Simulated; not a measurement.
The numbers below are computed, except where a source is named.
Pa III, configuration [Rn] 5f1 6d1 7p1 (not the ground configuration).

Level of theory: scalar-relativistic Kohn-Sham, r2SCAN, spin-polarised, spherical densities, finite nucleus; open shells are filled with parallel spins first (spin-orbit coupling, left out, can overturn this in heavy ions); meta-GGA in the generalised Kohn-Sham scheme; Fermi nuclear charge, rms radius 5.6995 fm (a radial shooting solver on a logarithmic mesh with Libxc functionals).

Energy parts (eV):
| part | energy |
|---|---|
| total | -739956.80 |
| kinetic | 865357.38 |
| electron-nucleus | -1866957.44 |
| Hartree | 274222.61 |
| exchange-correlation | -12579.35 |

Orbitals (lengths in bohr, moments of r in powers of bohr; r(max) is where P^2 peaks):
\begin{tabular}{lrrrrr}
orbital & occ. & eigenvalue (eV) & <r^4> & r(max) & <r^2> \\ \hline
1s up & 1 & -113037.7 & 2.079e-07 & 0.008288 & 0.0002702 \\
1s down & 1 & -113037.7 & 2.079e-07 & 0.008288 & 0.0002702 \\
2s up & 1 & -21100.48 & 0.00002861 & 0.04911 & 0.004040 \\
2s down & 1 & -21100.45 & 0.00002861 & 0.04911 & 0.004040 \\
2p up & 3 & -17605.89 & 0.00002577 & 0.04184 & 0.003592 \\
2p down & 3 & -17605.86 & 0.00002577 & 0.04184 & 0.003592 \\
3s up & 1 & -5337.326 & 0.001008 & 0.1388 & 0.02584 \\
3s down & 1 & -5337.196 & 0.001008 & 0.1388 & 0.02584 \\
3p up & 3 & -4360.773 & 0.001194 & 0.1413 & 0.02761 \\
3p down & 3 & -4360.636 & 0.001194 & 0.1413 & 0.02761 \\
3d up & 5 & -3494.793 & 0.0009232 & 0.1156 & 0.02300 \\
3d down & 5 & -3494.676 & 0.0009232 & 0.1156 & 0.02300 \\
4s up & 1 & -1373.892 & 0.02050 & 0.3096 & 0.1197 \\
4s down & 1 & -1373.803 & 0.02050 & 0.3096 & 0.1197 \\
4p up & 3 & -1053.515 & 0.02829 & 0.3301 & 0.1392 \\
4p down & 3 & -1053.449 & 0.02829 & 0.3301 & 0.1392 \\
4d up & 5 & -723.7292 & 0.03588 & 0.3335 & 0.1525 \\
4d down & 5 & -723.6493 & 0.03587 & 0.3335 & 0.1525 \\
4f up & 7 & -373.0060 & 0.04264 & 0.2914 & 0.1540 \\
4f down & 7 & -372.8672 & 0.04260 & 0.2914 & 0.1539 \\
5s up & 1 & -319.7305 & 0.3824 & 0.6475 & 0.5222 \\
5s down & 1 & -319.2592 & 0.3815 & 0.6471 & 0.5216 \\
5p up & 3 & -221.5936 & 0.6255 & 0.7177 & 0.6615 \\
5p down & 3 & -220.9696 & 0.6237 & 0.7173 & 0.6605 \\
5d up & 5 & -115.5134 & 1.306 & 0.8134 & 0.9280 \\
5d down & 5 & -114.7065 & 1.301 & 0.8128 & 0.9258 \\
5f up & 1 & -21.1160 & 12.61 & 1.089 & 2.502 \\
5f down & 0 & -19.8458 & 11.33 & 1.083 & 2.402 \\
6s up & 1 & -65.7880 & 8.847 & 1.381 & 2.497 \\
6s down & 1 & -64.7980 & 8.886 & 1.380 & 2.500 \\
6p up & 3 & -41.2818 & 19.20 & 1.630 & 3.631 \\
6p down & 3 & -40.1744 & 18.74 & 1.626 & 3.600 \\
6d up & 1 & -17.5050 & 96.78 & 2.210 & 7.804 \\
6d down & 0 & -15.5203 & 85.40 & 2.159 & 7.297 \\
7p up & 1 & -12.0010 & 579.7 & 3.999 & 20.49 \\
\end{tabular}

The highest occupied level is 7p up at -12.001 eV. The configuration is held as typed, so some empty levels lie below it. Summed over all electrons, <r^2> = 76.99 bohr^2, which gives a Langevin (diamagnetic) susceptibility term of -61 x 10^-6 cm^3/mol. The density falls to 0.001 e/bohr^3 at r = 4.89 bohr. Spin moment in Bohr magnetons: 3. The spin density at the nucleus is -12.56 e/bohr^3 (1s -0.25, 2s -0.68, 3s -2.54, 4s 4.74, 5s -12.99, 6s -0.85).

Run time: the run behind this took 0.41 s on one thread (processor not recorded).
